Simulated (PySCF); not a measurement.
Finite-field polarisability of Bi²⁺ (bismuth, charge +2)

[Xe] 4f14 5d10 6s2 6p1, 2P determinant. Calculation: PySCF 2.14, in def2-QZVPPD with the def2 core potential (60 electrons) (8s6p5d4f1g, 88 functions); a scalar-relativistic core potential. Frozen: 5s2 5p6 5d10. Energy changes in a uniform field (μhartree):

```tsv
axis	F (au)	HF	MP2	CCSD	CCSD(T)
x	0.0035	-99.438	-98.767	-98.553	-98.566
x	0.007	-397.790	-395.106	-394.248	-394.301
y	0.0033	-100.861	-100.467	-100.643	-100.669
y	0.0066	-403.607	-402.030	-402.733	-402.835
```

By symmetry the remaining axis equals x.

**Question.** Derive α along x at CCSD(T) from the two fields.

**Answer.** With ΔE = −αF²/2 − γF⁴/24, α = −(16 ΔE(F) − ΔE(2F))/(6F²) = 16.09 bohr³.

**Question.** And the mean polarisability at each level?

**Answer.** The components xx, yy, zz at CCSD(T) are 16.09, 18.49, 16.09, the third axis being equal by symmetry to one of the two computed. Means: HF 17.00, MP2 16.90, CCSD 16.89, CCSD(T) 16.89 bohr³.

Spin-orbit coupling, absent here, splits the open shell strongly.
